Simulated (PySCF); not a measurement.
C4HCl2F, SMILES C#CC(F)=C(Cl)Cl. Heavy atoms are numbered as in [CH:1]#[C:2][C:3]([F:4])=[C:5]([Cl:6])[Cl:7]. Hydrogens are named by the atom that carries them.

The structure is a stationary point at PBE0-D3(BJ)/def2-SVP. The structure was generated by enumeration, and PubChem lists no compound with its InChIKey, so it may never have been made.

Method: PySCF with r2SCAN/def2-TZVP.

ESP charges are fitted to the potential on shells at 1.4 to 2.0 van der Waals radii. Atomic charges (e), one atom of each kind:

```json
[
 {"atom": "C1 (CH)", "meta-Löwdin": "-0.16", "Löwdin": "-0.04", "Mulliken": "-0.03", "ESP fit": "-0.35", "IAO": "-0.19"},
 {"atom": "C2", "meta-Löwdin": "-0.06", "Löwdin": "-0.09", "Mulliken": "0.01", "ESP fit": "-0.10", "IAO": "-0.05"},
 {"atom": "C3", "meta-Löwdin": "0.26", "Löwdin": "-0.36", "Mulliken": "-0.02", "ESP fit": "0.49", "IAO": "0.26"},
 {"atom": "F4", "meta-Löwdin": "-0.23", "Löwdin": "0.24", "Mulliken": "-0.17", "ESP fit": "-0.17", "IAO": "-0.24"},
 {"atom": "C5", "meta-Löwdin": "-0.06", "Löwdin": "-0.79", "Mulliken": "0.07", "ESP fit": "-0.28", "IAO": "-0.11"},
 {"atom": "Cl6", "meta-Löwdin": "0.03", "Löwdin": "0.46", "Mulliken": "-0.03", "ESP fit": "0.06", "IAO": "0.05"},
 {"atom": "H on C1", "meta-Löwdin": "0.19", "Löwdin": "0.14", "Mulliken": "0.21", "ESP fit": "0.32", "IAO": "0.22"}
]
```

**Question.** Give the Mayer and Wiberg (Löwdin basis) orders of the bonds. (The exact figures need the calculation; the answer reports its results.)

**Answer.** 
```json
[
 {"bond": "C1–C2", "Mayer": "2.70", "Wiberg": "2.85"},
 {"bond": "C2–C3", "Mayer": "1.27", "Wiberg": "1.33"},
 {"bond": "C3–F4", "Mayer": "1.12", "Wiberg": "1.73"},
 {"bond": "C3–C5", "Mayer": "1.71", "Wiberg": "1.80"},
 {"bond": "C5–Cl6", "Mayer": "1.17", "Wiberg": "1.77"},
 {"bond": "C5–Cl7", "Mayer": "1.16", "Wiberg": "1.79"}
]
```
